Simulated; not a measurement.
Results of a calculation; reference values are marked as such.
Valence configurations of Es II (all share [Rn]). Code: a radial shooting solver on a logarithmic mesh with Libxc functionals. Model: Dirac Kohn-Sham, BLYP, spin-unpolarised, spherical densities, point nucleus; open shells fill j = l - 1/2 first. Energies are relative to 5f11 7s1; eigenvalues in eV.

| valence | E (eV) | e(5f5/2) | e(5f7/2) | e(6d3/2) | e(7p1/2) | e(7s1/2) |
|---|---|---|---|---|---|---|
| 5f11 7s1 | 0.000 | -11.754 | -9.977 | - | - | -9.536 |
| 5f11 7p1 | 3.579 | -12.893 | -11.113 | - | -6.590 | - |
| 5f10 6d1 7s1 | 4.630 | -15.859 | -13.983 | -7.946 | - | -10.265 |
| 5f11 6d1 | 2.915 | -10.692 | -8.921 | -6.082 | - | - |
| 5f10 6d1 7p1 | 8.473 | -16.938 | -15.060 | -8.772 | -7.009 | - |
| 5f9 6d2 7s1 | 12.143 | -20.090 | -18.116 | -9.098 | - | -10.856 |
| 5f10 7s2 | 2.462 | -17.343 | -15.461 | - | - | -10.862 |
| 5f10.5 7s1 7p0.5 | 2.596 | -15.030 | -13.200 | - | -6.738 | -10.540 |
| 5f11.5 7p0.5 | 1.901 | -9.851 | -8.125 | - | -5.892 | - |
| 5f10 7s1 7p1 | 6.493 | -18.446 | -16.561 | - | -7.411 | -11.504 |

NIST lists [Rn] 5f11 7s1 as the ground configuration; this level of theory agrees among the configurations tried. The energies are those of spherical spin-averaged densities, not of single terms.

Timing: 10 timed runs behind this needed 0.16 to 0.18 s of wall time each (median 0.17 s), on one thread (processor not recorded).
